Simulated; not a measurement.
Reactions of CH₄AlNO (`N=[CH][AlH][OH]`).

Isolated molecules relaxed with PBE0-D4/def2-TZVP; ΔE leaves out vibrations. CBS: MP2 limit from def2 TZ/QZ plus the TZ coupled-cluster correction, frozen cores. This one scheme is used for every species, atoms too. Functionals use def2-TZVPP. B3LYP here is the variant with VWN-RPA as its local correlation; programs differ in this. No spin–orbit coupling; open shells (•) take unrestricted orbitals. Spin–orbit coupling would lower the free atoms: a little for Al, C, O. For Se outer-core shells are correlated without core-valence functions, so the limit isn't a true one: a few kJ/mol of doubt a bond, and 10 to 20 or more in all where bonds break to atoms. Scalar relativity is left out up to krypton. Each species was taken in one conformer, which may not be the lowest.

| reaction | ωB97X-V (kJ/mol) | HF/CBS(def2) (kJ/mol) | B3LYP-D4 (kJ/mol) | ωB97M-V (kJ/mol) |
| --- | --- | --- | --- | --- |
| `N=[CH][AlH][OH]` + `C[SiH3]` → `N=[CH][AlH][CH2][SiH3]` + H₂O | 133 | 147 | 136 | 131 |
| `N=[CH][AlH][OH]` + `C[SeH]` → `C[Se][AlH][OH]` + `C=N` | -123 | -130 | -123 | -123 |
| `N=[CH][AlH][OH]` + H₂ → `N=[CH][AlH2]` + H₂O | 125 | 111 | 130 | 127 |
| `N=[CH][AlH][OH]` → `C1[NH][AlH][O]1` | -44 | -24 | -27 | -37 |
| `N=[CH][AlH][OH]` → Al• + C• + 4 H• + N• + O• | 2890 | 1971 | 2886 | 2895 |
| `N=[CH][AlH][OH]` + `CC(O)F` → `CC(F)OC=N` + `[OH][AlH2]` | -6 | -9 | -2 | -1 |
| `N=[CH][AlH][OH]` → `[NH2][Al]1[CH2][O]1` | 25 | 58 | 33 | 26 |
| `N=[CH][AlH][OH]` + `NC=O` → `N=CC(N)=O` + `[OH][AlH2]` | -18 | -18 | -13 | -15 |

(1) Give the CCSD(T)/CBS values in the same order. (Estimate.)

Largest T1 diagnostic: 0.018, for Al•.

Answers

(1) The calculation gave: 128, -129, 126, -33, 2891, 5, 29, -13 kJ/mol.

Wall-clock times of runs on species here (2 to 13 atoms): PBE0-D4/def2-TZVPP single point (16 runs), 0.05 to 10 s each; B97M-V/def2-TZVPP single point (13 runs), 0.15 to 19 s each; PBE0-D4/def2-TZVP relaxation (16 runs), 0.15 to 64 s each; PBE0-D4/def2-TZVP vibrational analysis (13 runs), 0.15 s to 3.9 min each. They ran on 2 to 4 threads of various AMD EPYC, Arm Neoverse and Intel Xeon processors (where recorded). Some hosts were shared, so the times are rough. The program was a development build.
